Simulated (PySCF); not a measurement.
## Telling isomers of C$_{10}$H$_{11}$N apart by NMR

Gas phase, single conformer, relativity neglected, equivalent nuclei averaged. Shielding tensors at PBE0/pcSseg-1 (GIAO); geometry: GFN2-xTB; PySCF.

References, each an isolated molecule treated in the same way: $^{1}$H (σ = 31.72 ppm) and $^{13}$C (σ = 186.93 ppm) vs TMS. Where no couplings were computed, multiplicities follow the n + 1 count of equivalent neighbours, and m marks all less simple cases (inequivalent or close neighbours, rings, F or P nearby). Shifts are as computed. Against solution values, carbons near 30 ppm lie about +3 ppm off and those near 130 ppm about +5 ppm. Of 1211 compounds with measured shifts, 218 miss one by over three times the rms of a fit or turn the order of signals round; such compounds aren't used in these exercises.

(1) Tabulate the signals of `CCCc1cccc(C#N)c1`, `C=C(C)/C=C\c1ccccn1`, `C#C/C(C)=C/Cn1cccc1` and their relative energies.

(2) What is the quickest way to tell C=C(C)/C=C\c1ccccn1 from C#C/C(C)=C/Cn1cccc1?

(3) What is the quickest way to tell CCCc1cccc(C#N)c1 from C=C(C)/C=C\c1ccccn1?

(4) What is the quickest way to tell CCCc1cccc(C#N)c1 from C#C/C(C)=C/Cn1cccc1?

## Answers

(1) 
| SMILES | carbon types | δC | δH | E rel. (kcal/mol) |
| --- | --- | --- | --- | --- |
| CCCc1cccc(C#N)c1 | 3×C 4×CH 2×CH2 1×CH3 | 151.4, 139.5, 137.5, 136.7, 134.7, 124.8, 117.8, 44.2, 34.6, 17.7 | 7.79 (s, 1H), 7.79 (m, 1H), 7.69 (m, 1H), 7.64 (m, 1H), 2.55 (t, 2H), 1.51 (m, 2H), 1.18 (t, 3H) | 0.0 |
| C=C(C)/C=C\c1ccccn1 | 2×C 6×CH 1×CH2 1×CH3 | 165.5, 154.7, 151.0, 143.4, 141.2, 140.3, 132.6, 127.4, 125.9, 25.7 | 8.97 (d, 1H), 7.87 (m, 1H), 7.36 (d, 1H), 7.25 (m, 1H), 7.07 (d, 1H), 6.77 (d, 1H), 5.59 (m, 1H), 5.49 (m, 1H), 1.58 (s, 3H) | 25.2 |
| C#C/C(C)=C/Cn1cccc1 | 2×C 6×CH 1×CH2 1×CH3 | 150.4, 123.3, 123.1, 115.5, 90.5, 85.0, 52.3, 20.3 | 6.58 (m, 2H), 6.47 (m, 2H), 6.22 (t, 1H), 4.58 (d, 2H), 2.58 (s, 1H), 1.92 (s, 3H) | 62.2 |

Energies are electronic energies at PBE0/pcSseg-1 on these geometries, without zero-point or thermal terms, each for the one conformer computed, which needn't be the lowest.

(2) Count the carbon signals: 10 against 8. The first has a terminal =CH2 carbon at 127.4 ppm, the second an alkyne carbon (C) at 90.5 ppm. Their most deshielded carbons lie at 165.5 and 150.4 ppm. In the proton spectra the most deshielded non-exchanging signals are 8.97 (d, 1H) and 6.58 (m, 2H).

(3) Both give the same number of carbon signals, but DEPT or the intensities differ. The first has an sp3 CH2 on an aromatic ring at 44.2 ppm, the second a terminal =CH2 carbon at 127.4 ppm. Their most deshielded carbons lie at 151.4 and 165.5 ppm. In the proton spectra the most deshielded non-exchanging signals are 7.79 (s, 1H) and 8.97 (d, 1H).

(4) Count the carbon signals: 10 against 8. The first has a substituted aromatic carbon (C) at 151.4 ppm, the second a terminal alkyne carbon (CH) at 85.0 ppm. Their most deshielded carbons lie at 151.4 and 150.4 ppm. In the proton spectra the most deshielded non-exchanging signals are 7.79 (s, 1H) and 6.58 (m, 2H).

Time and hardware: 3 timed runs behind this (PBE0/pcSseg-1 NMR shielding; inputs of 22 atoms) took 57 s to 2.8 min of wall time each, on one thread of Arm Neoverse V2 or Intel Xeon at 2.5 GHz (where recorded). Some hosts were shared, so the times are rough.
